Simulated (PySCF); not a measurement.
Here is a job for PySCF.
```python
from pyscf import gto, scf, dft

mol = gto.M(
    atom='''
O     0.44102955    1.19748662    0.47680953
C     0.16163575    0.06201656    0.02088216
N     0.95199448   -0.88773121   -0.38661403
C    -1.33545762   -0.32173137   -0.09676049
H    -1.85084567    0.40012995   -0.73220856
H    -1.43095332   -1.31866720   -0.52101978
H    -1.79883849   -0.29696355    0.89081905
H     1.93137104   -0.59198498   -0.29049862
''',
    basis='cc-pvdz',
    charge=-1,
    verbose=3,
)

mf = dft.RKS(mol)
mf.xc = 'wb97x_v'
mf.kernel()
```

**Question.** Estimate the number of basis functions that PySCF with WB97X-V/cc-pVDZ returns for this input.

**Answer.** 76

**Question.** Predict the total energy from WB97X-V/cc-pVDZ.

**Answer.** -208.5478 Eh

**Question.** Give the Mulliken (on the basis functions themselves) charges in atom order at the level WB97X-V/cc-pVDZ.

**Answer.** O1 -0.46, C2 -0.07, N3 -0.38, C4 0.02, H5 -0.03, H6 -0.04, H7 -0.03, H8 -0.02

**Question.** What is the computed HOMO energy (WB97X-V/cc-pVDZ)?

**Answer.** -1.99 eV

**Question.** What HOMO-LUMO gap does WB97X-V/cc-pVDZ give?

**Answer.** 11.22 eV. The LUMO of this anion lies above zero, so it is unbound and its energy is set by the basis. cc-pVDZ has no diffuse functions, and adding them would lower the LUMO and narrow the gap.

**Question.** What nuclear repulsion energy does WB97X-V/cc-pVDZ give?

**Answer.** 113.0465 Eh
